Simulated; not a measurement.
Problem. Calculated with a radial shooting solver on a logarithmic mesh with Libxc functionals: non-relativistic Kohn-Sham, LB94 model potential, spin-polarised, spherical densities, point nucleus; open shells are filled with parallel spins first (spin-orbit coupling, left out, can overturn this in heavy ions). Response by self-consistent Sternheimer equations with the Hartree and adiabatic LDA kernel. For heavy and open-shell atoms this level of theory can miss by tens of per cent. Estimate the static dipole polarisabilities of I ([Kr] 4d10 5s2 5p5) and Co ([Ar] 3d7 4s2) and the C6 coefficients of the three pairs.

Solution. alpha = 31.78 and 41.52 bohr^3; C6 = 340.0 (I-I), 313.9 (I-Co), 311.5 (Co-Co) hartree bohr^6.

Run times: of two timed runs behind this, the shorter took 1.5 s of wall time and the longer 7.9 s, on one thread (processor not recorded).
